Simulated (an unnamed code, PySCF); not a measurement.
C4H5 (SMILES [C-]1=CCC1), charge -1, singlet, geometry from GFN2-xTB. Base run: CASSCF(4,5)/6-31G (PySCF).

Here is a job for PySCF.
```python
from pyscf import gto, scf, mcscf
import numpy

mol = gto.M(
    atom='''
C    -0.025333   -0.757839    0.943421
C    -0.008029    0.604862    0.840226
C     0.002307   -0.804745   -0.645540
C     0.019914    0.737262   -0.650922
H    -0.011585    1.428951    1.568604
H    -0.883807   -1.244133   -1.133044
H     0.894940   -1.264333   -1.101506
H     0.923550    1.191030   -1.112801
H    -0.856249    1.211242   -1.144358
''',
    basis='6-31g',
    charge=-1,
    spin=0,
    verbose=4,
)

mf = scf.RHF(mol)
mf.kernel()
mc = mcscf.CASSCF(mf, 5, 4)
mc.fix_spin_(ss=0.0)
mc.kernel()
occ = numpy.linalg.eigvalsh(mc.fcisolver.make_rdm1(mc.ci, mc.ncas, mc.nelecas))[::-1]
ss = mc.fcisolver.spin_square(mc.ci, mc.ncas, mc.nelecas)[0]
print('natural occupations', occ.round(4), ' <S^2>', round(ss, 4))
```

Programs used: unnamed code, PySCF; a row that names a program was run with it.

The base run was repeated with changes; each row names its change, and settings that it needs were set with it.

```tsv
change	ΔE vs base (mEh)	natural occupations	<S^2> of the state
base	0.000	1.98 1.94 0.06 0.02 0.00	0.00
correction = SC-NEVPT2	___	1.98 1.94 0.06 0.02 0.00	0.00
code = unnamed	-0.079	-	-
solver = newton	0.000	1.98 1.94 0.06 0.02 0.00	0.00
active space = 2 electrons, 4 orbitals	27.198	1.93 0.07 0.00 0.00	0.00
active space = 10 electrons, 9 orbitals	-44.767	1.99 1.98 1.98 1.97 1.94 0.07 0.03 0.02 0.02	0.00
code = unnamed; correction = SC-NEVPT2, all electrons	-306.5	-	-
orbitals = fixed (CASCI); correction = SC-NEVPT2	-307.3	2.00 1.96 0.04 0.00 0.00	0.00
orbitals = fixed (CASCI)	___	2.00 1.96 0.04 0.00 0.00	0.00
active space = 2 electrons, 3 orbitals	___	___	0.00
active space = 6 electrons, 8 orbitals	-29.079	1.98 1.97 1.94 0.07 0.02 0.02 0.01 0.00	0.00
```

Task: Fill in the missing entries.

Result: 
- correction = SC-NEVPT2, ΔE vs base (mEh): -302.6
- orbitals = fixed (CASCI), ΔE vs base (mEh): 39.775
- active space = 2 electrons, 3 orbitals, ΔE vs base (mEh): 28.457
- active space = 2 electrons, 3 orbitals, natural occupations: 1.93 0.07 0.00

Active orbitals are taken around the Fermi level unless the row says otherwise; CASSCF can end in different local minima, and two programs can end on different orbitals. State-averaged rows give the lowest state.

The unnamed code warned in this series: other orbitals give a lower active-space energy.
